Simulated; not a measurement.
All-electron atom: Cf2+ in [Rn] 5f10.

All-electron calculation, scalar-relativistic Kohn-Sham, r2SCAN, spin-polarised, spherical densities, finite nucleus; open shells are filled with parallel spins first (spin-orbit coupling, left out, can overturn this in heavy ions); meta-GGA in the generalised Kohn-Sham scheme; Fermi nuclear charge, rms radius 5.84 fm (estimated from 0.836 A^(1/3) + 0.57 fm). Program: a radial shooting solver on a logarithmic mesh with Libxc functionals.

Energy parts (eV):
total: -895697.55
kinetic: 1082804.16
electron-nucleus: -2293217.77
Hartree: 329135.39
exchange-correlation: -14419.33

Orbitals (lengths in bohr, moments of r in powers of bohr; <r^-3> diverges for s and p1/2; r(90%) holds 90 % of the orbital's charge):
orbital  occ.  eigenvalue (eV)  r(90%)  <r^-3>
1s up       1        -135646.3  0.0231       -
1s down     1        -135646.3  0.0231       -
2s up       1        -26047.13  0.0815       -
2s down     1        -26047.13  0.0815       -
2p up       3        -21129.87  0.0809   62490
2p down     3        -21129.86  0.0809   62490
3s up       1        -6734.234   0.197       -
3s down     1        -6733.492   0.197       -
3p up       3        -5385.103   0.210   15570
3p down     3        -5384.315   0.210   15570
3d up       5        -4322.495   0.198    1622
3d down     5        -4321.894   0.198    1622
4s up       1        -1796.200   0.412       -
4s down     1        -1795.865   0.412       -
4p up       3        -1355.293   0.452    4238
4p down     3        -1355.093   0.452    4235
4d up       5        -948.5866   0.479   407.8
4d down     5        -948.3269   0.479   407.6
4f up       7        -532.8544   0.485   93.27
4f down     7        -532.2572   0.485   93.23
5s up       1        -421.3377   0.834       -
5s down     1        -419.3266   0.832       -
5p up       3        -282.1659   0.950    1054
5p down     3        -279.3654   0.947    1063
5d up       5        -144.4913    1.12   85.18
5d down     5        -141.1422    1.12   85.96
5f up       7         -19.4727    1.87   9.869
5f down     3         -16.4188    1.96   9.539
6s up       1         -72.7718    1.86       -
6s down     1         -70.1926    1.88       -
6p up       3         -39.8958    2.36   162.9
6p down     3         -38.2597    2.40   154.7
6d up       0         -12.8662    3.98   5.817
6d down     0         -12.1619    4.14   5.314
7s up       0         -14.6243    4.73       -
7s down     0         -14.1294    4.84       -
7p down     0          -8.9844    6.51   17.00

The highest occupied level is 5f down at -16.419 eV. Spin moment in Bohr magnetons: 4.

The run behind this took 0.38 s of wall time on one thread (processor not recorded).
